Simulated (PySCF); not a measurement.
## TDDFT excited states: C6H6FN

3-fluoroaniline, C6H6FN.
Bonds: N1–C2, C2–C3 (aromatic), C3–C4 (aromatic), C4–C5 (aromatic), C5–C6 (aromatic), C6–F7, C6–C8 (aromatic), C2–C8 (aromatic). Hydrogens: H9, H10 on N1; H11 on C3; H12 on C4; H13 on C5; H14 on C8.

Computed, not measured: PySCF, TDDFT PBE0/def2-SVPD, vertical, gas phase, core orbitals frozen in the response. Isolated species at its GFN2-xTB geometry, gas phase. Torsions of this conformer, `[NH2:1][c:2]1[cH:3][cH:4][cH:5][c:6]([F:7])[cH:8]1`: H–N1–C2–C3 20°, H–N1–C2–C3 163°.

| state | E (eV) | E (hartree) | f | \|μ\| (D) | main configurations (H = HOMO, L = LUMO) |
| --- | --- | --- | --- | --- | --- |
| S1 | 4.91 | 0.1806 | 0.037 | 1.41 | H→L (84%), H-1→L+1 (11%) |
| S2 | 5.60 | 0.2059 | 0.053 | 1.57 | H→L+2 (53%), H→L+1 (40%) |
| S3 | 5.77 | 0.2119 | 0.093 | 2.07 | H→L+2 (44%), H→L+1 (39%), H-1→L (14%) |
| S4 | 6.37 | 0.2341 | 0.0026 | 0.33 | H→L+3 (93%) |
| S5 | 6.55 | 0.2406 | 0.188 | 2.75 | H-1→L (35%), H-1→L+1 (23%), H→L+4 (16%) |
| S6 | 6.65 | 0.2445 | 0.080 | 1.78 | H→L+4 (56%), H→L+5 (19%), H-1→L (12%) |

Triplets, Tamm–Dancoff:

```tsv
state	E (eV)	λ (nm)	main configurations (H = HOMO, L = LUMO)
T1	3.92	316.0	H→L+1 (44%), H→L (40%), H-1→L (12%)
T2	4.10	302.1	H→L (58%), H→L+1 (30%)
```

The lowest singlet comes at 252 nm (474 kJ/mol) in the ultraviolet; it is of moderate strength; its leading configuration is HOMO→LUMO (84%). The strongest level in the table is S5 at 6.55 eV (189 nm, f = 0.188). Löwdin shares by element: HOMO carbon 45% or more, nitrogen 26% (atoms not listed hold the other 29%); LUMO carbon 68% or more (atoms not listed hold the other 32%). The oscillator strengths of these states sum to 0.453; summed over the whole spectrum of an exact calculation they would give the number of electrons, 58 (Thomas–Reiche–Kuhn). The listed states span 1.74 eV, and the widest gap between neighbours is 0.69 eV (S1 to S2). Weighted by f, the mean energy of these states is 6.16 eV. Only the lowest 6 singlets were computed, as vertical energies without vibronic structure.

Hardware: one thread of an Intel Xeon Platinum 8559C, shared host. Cost: 27 s, 0.86 GiB resident at most.
